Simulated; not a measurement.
Program: an electronic-structure code. Geometries: PBE0-D4/def2-TZVP. ΔE: electronic, gas phase. CBS: MP2 limit from def2 TZ/QZ plus the TZ coupled-cluster correction, frozen cores. This one scheme is used for every species. Functionals use def2-TZVPP. B3LYP here is the variant with VWN-RPA as its local correlation; programs differ in this. For Se outer-core shells are correlated without core-valence functions, which leaves a few kJ/mol of doubt a bond. Scalar relativity is left out up to krypton. One conformer a species, not always the lowest.

Reaction (substitution at a C–O bond): `NCOC=[Se]` + `N=CS` → `NC/N=C/S` + `OC=[Se]`

(1) Is it downhill or uphill in electronic energy at CCSD(T)/CBS, and by how much? (An estimate is asked.)

(2) What do these levels give: PBE-D4, PBE0-D4, r2SCAN, B3LYP, CCSD/def2-TZVPP, SCS-MP2/def2-QZVPP? (Estimate.)

Largest T1 diagnostic among the species: 0.017.

## Answers

(1) Computed: Uphill: ΔE = +0.21 eV.

(2) The program gave: PBE-D4 0.21, PBE0-D4 0.21, r2SCAN 0.25, B3LYP 0.22, CCSD/def2-TZVPP 0.21, SCS-MP2/def2-QZVPP 0.19 eV.

In def2-TZVPP, CCSD(T) changes the Hartree–Fock value by −0.03 eV (the triples alone add +0.01 eV) and MP2 changes it by −0.05 eV.

Wall-clock times of runs on species here (5 to 11 atoms): PBE-D4/def2-TZVPP single point (4 runs), 1.2 to 2.6 s each; PBE0-D4/def2-TZVP vibrational analysis (2 runs), 39 s to 2.1 min each. They ran on 2 to 4 threads of various AMD EPYC and Arm Neoverse processors (where recorded). Some hosts were shared, and the program was a development build.
